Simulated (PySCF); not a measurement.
**Distorted geometries of [Gd(OCH3)2]+**

[Gd(OCH3)2]+ (singlet in the valence; each metal's 4f electrons, 7 of them, lie in its core potential, out of spins and levels). PySCF 2.14.0, RKS TPSS, Gd lcecp-1-SVP with ECP53, O def2-SVP, C def2-SVP, H def2-SVP; non-relativistic Hamiltonian with scalar-relativistic core potentials where named; density fitting; no spin-orbit coupling. Relaxed geometry:

```xyz
11

Gd   -0.7161   -1.5821    0.0000
O    -0.2465   -0.5511    1.6408
C     0.1814    0.3816    2.6288
H    -0.6940    0.7489    3.1921
H     0.8754   -0.1162    3.3281
H     0.6927    1.2356    2.1520
O    -0.2465   -0.5511   -1.6408
C     0.1814    0.3816   -2.6288
H    -0.6940    0.7489   -3.1921
H     0.6927    1.2356   -2.1520
H     0.8754   -0.1162   -3.3281
```

Problem. Order these distorted geometries by energy above the relaxed one, lowest first.
A.
```xyz
11

Gd   -0.7162   -1.5898   -0.0469
O    -0.2674   -0.6021    1.6263
C     0.1661    0.3845    2.6776
H    -0.6687    0.7064    3.1913
H     0.8880   -0.1226    3.3439
H     0.6711    1.2533    2.1583
O    -0.1939   -0.4842   -1.6230
C     0.1857    0.3645   -2.6364
H    -0.7004    0.7843   -3.2058
H     0.7031    1.2446   -2.1689
H     0.8343   -0.1237   -3.3163
```
B.
```xyz
11

Gd   -0.5561   -1.6776   -0.0080
O    -0.1696   -0.5735    1.6283
C    -0.0266    0.4842    2.5279
H    -0.7620    0.8708    3.2268
H     0.8226   -0.0533    3.2382
H     0.5857    1.1331    2.0752
O    -0.1610   -0.5968   -1.6252
C     0.2845    0.3963   -2.5665
H    -0.7230    0.7960   -3.1240
H     0.7455    1.2154   -2.0943
H     0.8618   -0.1793   -3.2784
```
C.
```xyz
11

Gd   -0.6842   -1.5918   -0.0125
O    -0.2517   -0.5394    1.6390
C     0.1999    0.3830    2.6189
H    -0.7319    0.7688    3.2174
H     0.8948   -0.1049    3.3066
H     0.6789    1.2172    2.1680
O    -0.2589   -0.5749   -1.6112
C     0.1510    0.3746   -2.6432
H    -0.6791    0.7703   -3.1856
H     0.6797    1.2317   -2.1703
H     0.9033   -0.1191   -3.3272
```

Solution. C (0.21 eV), A (0.30 eV), B (1.28 eV).

Problem. Which forces (eV/Å) act in the one that lies 0.21 eV up?

Solution. 
```
Gd  -0.32 -0.64  1.25
O    0.12 -0.17 -0.23
C   -2.43 -0.29  1.33
H    1.50 -0.57 -0.80
H    0.15 -0.22  0.27
H    0.65  1.17 -0.72
O    0.43  1.39 -1.91
C    1.98 -0.71  0.96
H   -1.14  0.08 -0.61
H   -0.18 -0.25  0.06
H   -0.77  0.20  0.40
```
Forces carry noise of the integration grid, about 0.01 to 0.03 eV/Å.

No frequency check is given that shows the relaxed geometry to be a minimum. An lcecp potential fixes the number of 4f electrons, so in runs with it no electron can move into or out of that shell.

Time and hardware: 4 timed runs behind this (inputs of 11 atoms) needed 8.6 s to 3.1 min of wall time each, on 2 threads of Arm Neoverse V2. The hosts were shared with other jobs, which can slow a run.
